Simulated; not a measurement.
A structure relaxed at PBE0-D4/def2-TZVP, charge 0, multiplicity 1:

```xyz
12

C     0.570    0.946   -2.031
O     0.152    0.911   -0.688
Mo    0.479    0.039    0.894
C    -1.268   -0.980    1.449
O     0.802    1.077    2.164
S     1.972   -1.446    0.726
H    -0.315    1.027   -2.666
H     1.126    0.042   -2.291
H     1.202    1.823   -2.191
H    -1.125   -1.491    2.403
H    -1.528   -1.710    0.680
H    -2.065   -0.237    1.551
```

(1) Give its formula and SMILES.

(2) Summarise the bond lengths by kind.

Results:

(1) C2H6MoO2S, `C[O][Mo]([CH3])(=[O])=[S]`.

(2) 1 × C–O 1.406 Å; 6 × C–H 1.091 to 1.094 Å; 2 × Mo–O 1.672 to 1.836 Å; 1 × C–Mo 2.097 Å; 1 × Mo–S 2.112 Å.

All numbers were calculated with an electronic-structure code.

Wall-clock times of runs on this molecule (12 atoms): PBE0-D4/def2-TZVP relaxation, 79 s; PBE0-D4/def2-TZVP vibrational analysis, 4.2 min. They ran on 4 threads of Arm Neoverse V2. The hosts were shared, and the program was a development build.
